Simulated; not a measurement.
The numbers below are computed, except where a source is named.
Zr38+, configuration [He]. Code: a radial shooting solver on a logarithmic mesh with Libxc functionals. Model: Dirac Kohn-Sham, exchange-only B88, spin-unpolarised, spherical densities, finite nucleus; Fermi nuclear charge, rms radius 4.2694 fm.

Normalised radial functions P(r) = r R(r) (large component), r in bohr:

r,2p1/2
0.001523,0.0109
0.001845,0.0144
0.002218,0.0188
0.002688,0.0251
0.003256,0.0338
0.003946,0.0457
0.004743,0.0614
0.005747,0.0837
0.006963,0.1143
0.008437,0.1563
0.01022,0.2133
0.01229,0.2866
0.01489,0.3881
0.01804,0.5216
0.02186,0.6936
0.02628,0.9002
0.03184,1.1619
0.03858,1.4682
0.04674,1.8069
0.05664,2.1527
0.06808,2.4533
0.08249,2.6821
0.09995,2.7658
0.1211,2.6561
0.1456,2.3568
0.1764,1.8784
0.2137,1.3197
0.259,0.7957
0.3138,0.3986
0.3771,0.1665
0.457,0.0514

2p1/2 (empty): eigenvalue -5139.1 eV, 0 radial nodes, <r> = 0.125 bohr, 90 % of the charge inside 0.201 bohr.

The calculation behind this took 0.02 s of wall time on one thread (processor not recorded).
